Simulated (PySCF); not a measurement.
C₅H₁₅AlSi (SMILES [CH3][Al]([CH3])[CH2][SiH](C)C), singlet, at a GFN2-xTB geometry (such geometries of metal compounds can be far from the true shape).

Input for PySCF:
```python
from pyscf import gto, scf, mcscf
import numpy

mol = gto.M(
    atom='''
Si   -1.49507483    0.60436858    0.24397819
C    -3.09361787    0.85617762   -0.76302313
C    -1.37647276   -1.22210882    0.76749392
C     0.06924968    1.00307370   -0.77138634
Al    1.58697858   -0.12490824   -0.12028273
C     2.33868690    0.23777953    1.68958638
C     2.27579579   -1.59465272   -1.27741417
H    -1.57390770    1.43612301    1.46271980
H    -3.10083965    0.24222302   -1.65918042
H    -3.97071947    0.59375848   -0.17973560
H    -3.20474720    1.89040016   -1.07344348
H    -1.46243642   -1.88510304   -0.08867266
H    -0.40345945   -1.40708650    1.22501972
H    -2.13975396   -1.50743893    1.48385940
H     0.25729717    2.07983539   -0.71109569
H    -0.13223707    0.79409472   -1.82931064
H     1.70710593    0.93135295    2.25590639
H     2.43917723   -0.66753300    2.29831124
H     3.33786905    0.68511999    1.65355033
H     1.51010626   -2.33925823   -1.52092011
H     2.65433265   -1.22812269   -2.23810481
H     3.10068841   -2.13733392   -0.80246276
''',
    basis='sto-3g',
    verbose=3,
)

mf = scf.RHF(mol)
mf.kernel()
mc = mcscf.CASSCF(mf, 4, 6)
mc.fix_spin_(ss=0.0)
mc = mc.state_average_([0.5, 0.5])
mc.kernel()
```

Q: Estimate the number of basis functions that SA2-CASSCF(6,4)/STO-3G (PySCF) returns for this input.

A: 58

Q: Estimate the total energy of the lowest state that SA2-CASSCF(6,4)/STO-3G returns for this input.

A: -720.4851 Eh

Q: Predict the SCF-reference HOMO-LUMO gap from SA2-CASSCF(6,4)/STO-3G.

A: 16.80 eV

Q: What nuclear repulsion energy does SA2-CASSCF(6,4)/STO-3G give?

A: 427.8683 Eh

Q: Give the SCF-reference HOMO energy at the level SA2-CASSCF(6,4)/STO-3G.

A: -8.00 eV
